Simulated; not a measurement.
The numbers below are computed, except where a source is named.
Species: Ra I. Configuration: [Rn] 7s2. Code: a radial shooting solver on a logarithmic mesh with Libxc functionals. Model: non-relativistic Kohn-Sham, Tao-Mo meta-GGA, spin-polarised, spherical densities, point nucleus; meta-GGA in the generalised Kohn-Sham scheme; relativity is left out, which matters for an element this heavy.

Unscreened Slater integrals over Kohn-Sham orbitals (eV). They are taken over the spin-up orbitals. Empty in this configuration: 6d.

integral,value
"F0(7s,7s)",4.6194
"F0(7s,6p)",5.7065
"G1(7s,6p)",0.33568
"F0(7s,6s)",5.7644
"G0(7s,6s)",0.18802
"F0(7s,6d)",5.2620
"G2(7s,6d)",1.6628
"F0(6p,6p)",11.464
"F2(6p,6p)",6.3041
"F0(6p,6s)",12.130
"G1(6p,6s)",8.3126
"F0(6p,6d)",8.3203
"F2(6p,6d)",3.7465
"G1(6p,6d)",4.0599
"G3(6p,6d)",2.5173
"F0(6s,6s)",12.965
"F0(6s,6d)",8.5418
"G2(6s,6d)",2.5184
"F0(6d,6d)",6.8553
"F2(6d,6d)",3.4519
"F4(6d,6d)",2.2390

Cost: the run behind this took 0.28 s on one thread (processor not recorded).
